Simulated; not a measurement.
Species: At I. Configuration: [Hg] 6p4 7s1 (not the ground configuration). Method: Dirac Kohn-Sham, PBE, spin-unpolarised, spherical densities, finite nucleus; open shells are shared between the two j in proportion to 2j + 1; Fermi nuclear charge, rms radius 5.5391 fm; computed with a radial shooting solver on a logarithmic mesh with Libxc functionals. Some entries of the table are withheld. Estimate them.

| orbital | occ. | eigenvalue (hartree) | <r> (bohr) | <r^2> (bohr^2) |
|---|---|---|---|---|
| 1s1/2 | 2 | -3516.002 | 0.01529 | 0.0003254 |
| 2s1/2 | 2 | -636.9817 | 0.06359 | 0.004856 |
| 2p1/2 | 2 | -612.8993 | 0.05196 | (1) |
| 2p3/2 | 4 | -517.3621 | 0.06126 | (2) |
| 3s1/2 | 2 | -155.5039 | 0.1653 | 0.03142 |
| 3p1/2 | 2 | (3) | 0.1559 | (4) |
| 3p3/2 | 4 | (5) | 0.1728 | (6) |
| 3d3/2 | 4 | -104.9796 | 0.1498 | 0.02633 |
| 3d5/2 | 6 | -100.4502 | 0.1548 | 0.02801 |
| 4s1/2 | 2 | -36.73033 | 0.3632 | 0.1490 |
| 4p1/2 | 2 | -31.89578 | 0.3632 | 0.1503 |
| 4p3/2 | 4 | -26.51776 | 0.3983 | 0.1802 |
| 4d3/2 | 4 | -18.65225 | 0.4000 | 0.1847 |
| 4d5/2 | 6 | -17.64920 | 0.4110 | 0.1948 |
| 4f5/2 | 6 | -7.40075 | 0.4149 | 0.2044 |
| 4f7/2 | 8 | -7.16210 | 0.4208 | 0.2102 |
| 5s1/2 | 2 | -6.96948 | 0.7896 | 0.6980 |
| 5p1/2 | 2 | -5.24073 | 0.8349 | 0.7844 |
| 5p3/2 | 4 | -4.14573 | 0.9205 | 0.9535 |
| 5d3/2 | 4 | -1.68273 | 1.101 | 1.391 |
| 5d5/2 | 6 | -1.53864 | 1.138 | 1.487 |
| 6s1/2 | 2 | (7) | 1.929 | 4.183 |
| 6p1/2 | 1.33333 | (8) | 2.290 | 5.969 |
| 6p3/2 | 2.66667 | (9) | 2.614 | 7.804 |
| 7s1/2 | 1 | -0.07469 | 5.934 | 40.01 |

Answer. 
(1) 2p1/2 <r^2> (bohr^2): 0.003395
(2) 2p3/2 <r^2> (bohr^2): 0.004571
(3) 3p1/2 eigenvalue (hartree): -144.5193
(4) 3p1/2 <r^2> (bohr^2): 0.02844
(5) 3p3/2 eigenvalue (hartree): -122.9829
(6) 3p3/2 <r^2> (bohr^2): 0.03470
(7) 6s1/2 eigenvalue (hartree): -0.83860
(8) 6p1/2 eigenvalue (hartree): -0.44425
(9) 6p3/2 eigenvalue (hartree): -0.32343

Run time: the run behind this took 0.14 s of wall time on one thread (processor not recorded).
